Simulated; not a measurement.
input.yaml

```yaml
crystal:
  periodic: [false, false, false]
  atoms:
    - { symbol: C, position_ang: [-0.372587, 0.815579, -0.253815] }
    - { symbol: O, position_ang: [-0.433162, -0.085592, 0.823143] }
    - { symbol: As, position_ang: [0.264482, -1.965936, 0.467186] }
    - { symbol: H, position_ang: [-1.020457, 0.470442, -1.078522] }
    - { symbol: H, position_ang: [0.655335, 0.926849, -0.644579] }
    - { symbol: H, position_ang: [-0.724552, 1.799529, 0.096916] }
    - { symbol: H, position_ang: [0.649447, -0.549865, 1.271789] }
    - { symbol: H, position_ang: [1.073595, -1.468106, -0.738017] }
basis:
  gaussian: { orbitals: def2-SVP }
hamiltonian:
  xc: pbe0
  dispersion: d4
phonons: {}
```

Run as:

```bash
$ dft run input.yaml --threads 2 --pin off --max-ram 3072MiB --backend cpu --events-out ev --progress --plain --runs-dir out
```

Hardware: 2 threads of Arm Neoverse V2 (shared host).

Task: Roughly how long does this run take, and how much memory?

Result: 44 s, with a peak of 0.17 GiB, for 0 ionic steps.
